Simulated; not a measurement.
The geometry has C3v symmetry (within 0.05 Å) and had no frequency check at the DFT level, so a distortion to lower symmetry isn't ruled out.

# Al22N22H42 nanodot (charge 0, multiplicity 1)

Method: PBE-D3(BJ)/def2-SVP.

- HOMO = -5.41 eV
- dipole moment = 24.12 D
- LUMO = -2.00 eV
- HOMO–LUMO gap = 3.41 eV
- vertical ionisation energy (Delta-SCF) = 7.00 eV
- total energy = -6558.9149 Ha

Bond lengths (Å): Al1–N2 1.994, Al1–N3 1.904, Al1–N4 1.904, Al1–N6 1.904, N2–Al5 1.888, N2–Al7 1.888, N2–Al8 1.888, N3–Al9 1.910, N3–Al13 1.910, N3–Al22 1.959, N4–Al10 1.910, N4–Al14 1.910, N4–Al23 1.960, Al5–N11 1.894, Al5–N12 1.894, Al5–N29 1.956, N6–Al17 1.910, N6–Al18 1.910, N6–Al24 1.960, Al7–N15 1.894, Al7–N19 1.893, Al7–N30 1.956, Al8–N16 1.894, Al8–N20 1.894, Al8–N31 1.956, Al9–N11 2.010, Al9–N21 1.908, Al9–H45 1.598, Al10–N12 2.010, Al10–N21 1.908, Al10–H46 1.598, N11–Al25 1.914, N11–H47 1.035, N12–Al26 1.914, N12–H48 1.035, Al13–N15 2.010, Al13–N27 1.908, Al13–H49 1.598, Al14–N16 2.010, Al14–N28 1.909, Al14–H50 1.598, N15–Al25 1.914, N15–H51 1.035, N16–Al26 1.914, N16–H52 1.035, Al17–N19 2.010, Al17–N27 1.909, Al17–H53 1.598, Al18–N20 2.010, Al18–N28 1.908, Al18–H54 1.598, N19–Al32 1.914, N19–H55 1.035, N20–Al32 1.914, N20–H56 1.035, N21–Al39 1.997, N21–H57 1.035, Al22–N33 1.926, Al22–N34 1.926, Al22–H58 1.599, Al23–N33 1.926, Al23–N35 1.926, Al23–H59 1.599, Al24–N34 1.926, Al24–N35 1.926, Al24–H60 1.599, Al25–N42 1.994, Al25–H61 1.591, Al26–N43 1.994, Al26–H62 1.591, N27–Al40 1.997, N27–H63 1.035, N28–Al41 1.997, N28–H64 1.035, N29–Al36 1.929, N29–Al37 1.929, N29–H65 1.036, N30–Al36 1.929, N30–Al38 1.929, N30–H66 1.036, N31–Al37 1.929, N31–Al38 1.929, N31–H67 1.036, Al32–N44 1.994, Al32–H68 1.591, N33–Al39 1.961, N33–H69 1.037, N34–Al40 1.961, N34–H70 1.037, N35–Al41 1.961, N35–H71 1.037, Al36–N42 1.942, Al36–H72 1.597, Al37–N43 1.942, Al37–H73 1.597, Al38–N44 1.942, Al38–H74 1.597, Al39–H75 1.610, Al39–H76 1.610, Al40–H77 1.610, Al40–H78 1.610, Al41–H79 1.610, Al41–H80 1.610, N42–H81 1.034, N42–H82 1.034, N43–H83 1.034, N43–H84 1.034, N44–H85 1.034, N44–H86 1.034. Angles (°): N2–Al1–N3 107.3, N2–Al1–N4 107.3, N2–Al1–N6 107.3, N3–Al1–N4 111.6, N3–Al1–N6 111.6, N4–Al1–N6 111.6, Al1–N2–Al5 108.6, Al1–N2–Al7 108.6, Al1–N2–Al8 108.6, Al5–N2–Al7 110.3, Al5–N2–Al8 110.4, Al7–N2–Al8 110.4, Al1–N3–Al9 113.4, Al1–N3–Al13 113.4, Al1–N3–Al22 109.3, Al9–N3–Al13 108.7, Al9–N3–Al22 105.7, Al13–N3–Al22 105.7, Al1–N4–Al10 113.4, Al1–N4–Al14 113.4, Al1–N4–Al23 109.3, Al10–N4–Al14 108.7, Al10–N4–Al23 105.7, Al14–N4–Al23 105.7, N2–Al5–N11 109.1, N2–Al5–N12 109.0, N2–Al5–N29 107.1, N11–Al5–N12 113.0, N11–Al5–N29 109.2, N12–Al5–N29 109.2, Al1–N6–Al17 113.4, Al1–N6–Al18 113.4, Al1–N6–Al24 109.3, Al17–N6–Al18 108.8, Al17–N6–Al24 105.7, Al18–N6–Al24 105.7, N2–Al7–N15 109.1, N2–Al7–N19 109.1, N2–Al7–N30 107.1, N15–Al7–N19 113.0, N15–Al7–N30 109.2, N19–Al7–N30 109.2, N2–Al8–N16 109.1, N2–Al8–N20 109.1, N2–Al8–N31 107.1, N16–Al8–N20 113.0, N16–Al8–N31 109.2, N20–Al8–N31 109.3, N3–Al9–N11 104.1, N3–Al9–N21 107.2, N3–Al9–H45 118.4, N11–Al9–N21 106.7, N11–Al9–H45 103.1, N21–Al9–H45 116.0, N4–Al10–N12 104.2, N4–Al10–N21 107.2, N4–Al10–H46 118.3, N12–Al10–N21 106.7, N12–Al10–H46 103.1, N21–Al10–H46 116.0, Al5–N11–Al9 111.1, Al5–N11–Al25 116.8, Al5–N11–H47 111.7, Al9–N11–Al25 106.3, Al9–N11–H47 102.2, Al25–N11–H47 107.6, Al5–N12–Al10 111.2, Al5–N12–Al26 116.8, Al5–N12–H48 111.7, Al10–N12–Al26 106.3, Al10–N12–H48 102.2, Al26–N12–H48 107.6, N3–Al13–N15 104.2, N3–Al13–N27 107.2, N3–Al13–H49 118.3, N15–Al13–N27 106.7, N15–Al13–H49 103.1, N27–Al13–H49 116.0, N4–Al14–N16 104.1, N4–Al14–N28 107.2, N4–Al14–H50 118.4, N16–Al14–N28 106.7, N16–Al14–H50 103.1, N28–Al14–H50 116.0, Al7–N15–Al13 111.2, Al7–N15–Al25 116.8, Al7–N15–H51 111.7, Al13–N15–Al25 106.3, Al13–N15–H51 102.1, Al25–N15–H51 107.6, Al8–N16–Al14 111.1, Al8–N16–Al26 116.8, Al8–N16–H52 111.7, Al14–N16–Al26 106.3, Al14–N16–H52 102.1, Al26–N16–H52 107.6, N6–Al17–N19 104.1, N6–Al17–N27 107.2, N6–Al17–H53 118.4, N19–Al17–N27 106.7, N19–Al17–H53 103.1, N27–Al17–H53 116.0, N6–Al18–N20 104.2, N6–Al18–N28 107.2, N6–Al18–H54 118.3, N20–Al18–N28 106.7, N20–Al18–H54 103.0, N28–Al18–H54 116.0, Al7–N19–Al17 111.1, Al7–N19–Al32 116.8, Al7–N19–H55 111.7, Al17–N19–Al32 106.3, Al17–N19–H55 102.2, Al32–N19–H55 107.6, Al8–N20–Al18 111.2, Al8–N20–Al32 116.8, Al8–N20–H56 111.7, Al18–N20–Al32 106.3, Al18–N20–H56 102.1, Al32–N20–H56 107.6, Al9–N21–Al10 117.8, Al9–N21–Al39 109.1, Al9–N21–H57 109.0, Al10–N21–Al39 109.0, Al10–N21–H57 109.0, Al39–N21–H57 101.6, N3–Al22–N33 104.7, N3–Al22–N34 104.7, N3–Al22–H58 111.8, N33–Al22–N34 109.6, N33–Al22–H58 112.8, N34–Al22–H58 112.8, N4–Al23–N33 104.6, N4–Al23–N35 104.6, N4–Al23–H59 111.8, N33–Al23–N35 109.6, N33–Al23–H59 112.8, N35–Al23–H59 112.8, N6–Al24–N34 104.7, N6–Al24–N35 104.6, N6–Al24–H60 111.9, N34–Al24–N35 109.6, N34–Al24–H60 112.8, N35–Al24–H60 112.8, N11–Al25–N15 103.3, N11–Al25–N42 104.1, N11–Al25–H61 119.5, N15–Al25–N42 104.0, N15–Al25–H61 119.6, N42–Al25–H61 104.4, N12–Al26–N16 103.3, N12–Al26–N43 104.0, N12–Al26–H62 119.5, N16–Al26–N43 104.1, N16–Al26–H62 119.5, N43–Al26–H62 104.4, Al13–N27–Al17 117.8, Al13–N27–Al40 109.1, Al13–N27–H63 109.0, Al17–N27–Al40 109.1, Al17–N27–H63 109.0, Al40–N27–H63 101.7, Al14–N28–Al18 117.8, Al14–N28–Al41 109.1, Al14–N28–H64 109.0, Al18–N28–Al41 109.1, Al18–N28–H64 109.0, Al41–N28–H64 101.7, Al5–N29–Al36 113.8, Al5–N29–Al37 113.8, Al5–N29–H65 108.1, Al36–N29–Al37 108.6, Al36–N29–H65 106.0, Al37–N29–H65 106.0, Al7–N30–Al36 113.8, Al7–N30–Al38 113.8, Al7–N30–H66 108.1, Al36–N30–Al38 108.6, Al36–N30–H66 106.0, Al38–N30–H66 106.0, Al8–N31–Al37 113.8, Al8–N31–Al38 113.8, Al8–N31–H67 108.1, Al37–N31–Al38 108.6, Al37–N31–H67 106.0, Al38–N31–H67 106.0, N19–Al32–N20 103.3, N19–Al32–N44 104.1, N19–Al32–H68 119.5, N20–Al32–N44 104.0, N20–Al32–H68 119.6, N44–Al32–H68 104.4, Al22–N33–Al23 116.3, Al22–N33–Al39 111.8, Al22–N33–H69 106.4, Al23–N33–Al39 111.8, Al23–N33–H69 106.4, Al39–N33–H69 102.9, Al22–N34–Al24 116.3, Al22–N34–Al40 111.8, Al22–N34–H70 106.4, Al24–N34–Al40 111.8, Al24–N34–H70 106.4, Al40–N34–H70 102.9, Al23–N35–Al24 116.3, Al23–N35–Al41 111.8, Al23–N35–H71 106.4, Al24–N35–Al41 111.8, Al24–N35–H71 106.4, Al41–N35–H71 102.9, N29–Al36–N30 102.6, N29–Al36–N42 106.9, N29–Al36–H72 114.9, N30–Al36–N42 106.8, N30–Al36–H72 114.9, N42–Al36–H72 110.1, N29–Al37–N31 102.6, N29–Al37–N43 106.8, N29–Al37–H73 114.9, N31–Al37–N43 106.8, N31–Al37–H73 114.9, N43–Al37–H73 110.2, N30–Al38–N31 102.6, N30–Al38–N44 106.8, N30–Al38–H74 114.9, N31–Al38–N44 106.8, N31–Al38–H74 114.9, N44–Al38–H74 110.1, N21–Al39–N33 99.5, N21–Al39–H75 107.3, N21–Al39–H76 107.3, N33–Al39–H75 110.8, N33–Al39–H76 110.8, H75–Al39–H76 119.2, N27–Al40–N34 99.5, N27–Al40–H77 107.3, N27–Al40–H78 107.3, N34–Al40–H77 110.8, N34–Al40–H78 110.8, H77–Al40–H78 119.2, N28–Al41–N35 99.5, N28–Al41–H79 107.3, N28–Al41–H80 107.3, N35–Al41–H79 110.8, N35–Al41–H80 110.8, H79–Al41–H80 119.2, Al25–N42–Al36 118.0, Al25–N42–H81 107.7, Al25–N42–H82 107.7, Al36–N42–H81 109.9, Al36–N42–H82 109.8, H81–N42–H82 102.5, Al26–N43–Al37 118.0, Al26–N43–H83 107.7, Al26–N43–H84 107.7, Al37–N43–H83 109.9, Al37–N43–H84 109.9, H83–N43–H84 102.5, Al32–N44–Al38 118.0, Al32–N44–H85 107.7, Al32–N44–H86 107.7, Al38–N44–H85 109.9, Al38–N44–H86 109.9, H85–N44–H86 102.5.
